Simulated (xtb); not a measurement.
C2HCl3, charge -1, doublet, geometry from GFN2-xTB (a state made from the parent by changing its charge; the spin is typed, not shown lowest), atoms displaced at random by about 0.06 Å a coordinate; GFN2-xTB run with xtb.

Starting point, a job that works:

xtb was given this input:
```
$ xtb mol.xyz --gfn 2 --chrg -1 --uhf 1 --ohess --json

# file mol.xyz
6

Cl     2.31643280     0.55503483     0.14447241
C      0.97144689    -0.55991247    -0.09405279
C     -0.26737618    -0.35011145     0.40971489
Cl    -1.19171687     1.48658931    -0.42212963
Cl    -1.42904528    -1.57072967     0.08662666
H      1.41064812    -1.57989813    -0.44591270
```

It converges to -18.59455 Eh.

Edit:
```diff
-$ xtb mol.xyz --gfn 2 --chrg -1 --uhf 1 --ohess --json
+$ xtb mol.xyz --gfn 2 --chrg -1 --uhf 1 --ohess --iterations 3 --json
```

Problem. What happens when this is run?

Solution. --iterations 3 is too few SCF cycles. The run doesn't converge: `-1- scf: Self consistent charge iterator did not converge`.

Edit:
```diff
-$ xtb mol.xyz --gfn 2 --chrg -1 --uhf 1 --ohess --json
+$ xtb mol.xyz --gfn 3 --chrg -1 --uhf 1 --ohess --json
```

Problem. What does the program do after this edit?

Solution. --gfn 3 names no method. The program accepts it and gives the same energy as the correct input, -18.59455 Eh, so here the slip does no harm.

Edit:
```diff
-$ xtb mol.xyz --gfn 2 --chrg -1 --uhf 1 --ohess --json
+$ xtb mol.xyz --gfn 2 --chrg -1 --uhf 1 --ohess --optimise --json
```

Problem. Predict the outcome of the edited job.

Solution. An option is misspelt. The program ignores the option; the run is otherwise unchanged.
